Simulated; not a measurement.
Species: Cn. Configuration: [Hg] 5f14 6p5.75 6d10 7s2 6f0.25 (fractional occupations, a model configuration). Method: scalar-relativistic Kohn-Sham, exchange-only B88, spin-unpolarised, spherical densities, point nucleus; computed with a radial shooting solver on a logarithmic mesh with Libxc functionals.

X-ray form factor f0, the Fourier transform of the density (f0(0) = 112):

sin(theta)/lambda (1/angstrom),f0 (electrons)
0.05,110.384
0.1,106.699
0.15,101.647
0.2,96.120
0.25,90.678
0.3,85.571
0.4,76.556
0.5,68.961
0.6,62.502
0.8,52.210
1,44.587
1.25,37.698
1.5,32.616
2,24.845

Time and hardware: the run behind this needed 0.73 s on one thread (processor not recorded).
